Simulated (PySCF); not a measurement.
Unknown compound

Molecular formula: C7H10Cl2Si. Simulated spectra:

$^{1}$H NMR (300 MHz, computed): δ 6.29 (s, 1H), 4.38 (s, 3H), 2.52 (s, 3H), 2.33 (s, 3H).

$^{13}$C{$^{1}$H} NMR (computed): δ 166.2 (C), 118.9 (C), 110.7 (C), 89.5 (CH), 87.6 (C), 18.8 (CH3), 6.4 (CH3).

Theory: PBE0/pcSseg-1 with gauge-including orbitals, geometry from GFN2-xTB, in PySCF 2.14 (non-relativistic, one averaged value for each set of equivalent atoms, isolated molecule, single conformer).

Scale: $^{1}$H and $^{13}$C vs TMS (reference shieldings calculated alike).

Q: Which of these isomers gave the spectra?
A. CC#C/C([SiH3])=C(\C)C(Cl)Cl
B. C=C(C)[Si@H](Cl)C1=C(Cl)CC1
C. C#C/C=C(\C(Cl)Cl)[SiH](C)C

A: A. 

- The formula gives 3 degrees of unsaturation (no ring in the answer).
- 7 carbon signals for 7 carbons: no two carbons are equivalent.
- Carbon types of the structure: 4 × C, 1 × CH, 2 × CH3, leaving 3 H on heteroatoms.
- δC 166.2, 118.9: fully substituted alkene carbon.
- δC 110.7, 87.6: alkyne carbon.
- δC 89.5: allylic sp3 CH bonded to 2 Cl; 2 electronegative neighbours deshield it.
- δH 6.29: hydrogen on an allylic sp3 CH bonded to 2 Cl; its carbon carries Cl, hence the downfield position.
- δH 2.52: hydrogen on an allylic methyl carbon; allylic position.

The others: C#C/C=C(\C(Cl)Cl)[SiH](C)C would give 6 carbon signals, not 7; C=C(C)[Si@H](Cl)C1=C(Cl)CC1 would give 8 signals for carbon-bound and other non-exchanging H, not 4.

Carbons that carry Cl, above all several Cl atoms, come out too deshielded, partly because spin–orbit coupling is missing. Shifts are as computed. Against solution values, carbons near 30 ppm lie about +3 ppm off and those near 130 ppm about +5 ppm; carbons on Cl a further +6 ppm. Of 1309 compounds with measured shifts, 239 miss one by over three times the rms of a fit or turn the order of signals round; such compounds aren't used in these exercises. Multiplicities follow the n + 1 count of equivalent neighbours, as no J values were calculated; m marks all less simple cases, F and P coupling included.

Time and hardware: 3 timed runs behind this (PBE0/pcSseg-1 NMR shielding; inputs of 20 atoms) took 2.2 to 4.2 min of wall time each, on one thread of Arm Neoverse N1 or Intel Xeon at 2.5 GHz. The hosts were shared, so the times are rough.
